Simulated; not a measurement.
A geometry relaxed with PBE0-D3(BJ)/def2-TZVP, charge 1, multiplicity 3:

```xyz
6

N      1.1514    -0.2019    -0.0103
Si    -0.6292     0.1103     0.0060
H      2.1623    -0.3789    -0.0206
H     -0.8454     0.3673     1.4477
H     -0.7058     1.2798    -0.8983
H     -1.1333    -1.1765    -0.5245
```

Problem. Write the SMILES and the bond lengths and angles.

Solution. `[NH+][SiH3]`
Bond lengths (Å): N1–Si2 1.808, N1–H3 1.026, Si2–H4 1.480, Si2–H5 1.480, Si2–H6 1.480. Angles (°): Si2–N1–H3 179.9, N1–Si2–H4 100.5, N1–Si2–H5 100.5, N1–Si2–H6 100.5, H4–Si2–H5 116.8, H4–Si2–H6 116.8, H5–Si2–H6 116.8.
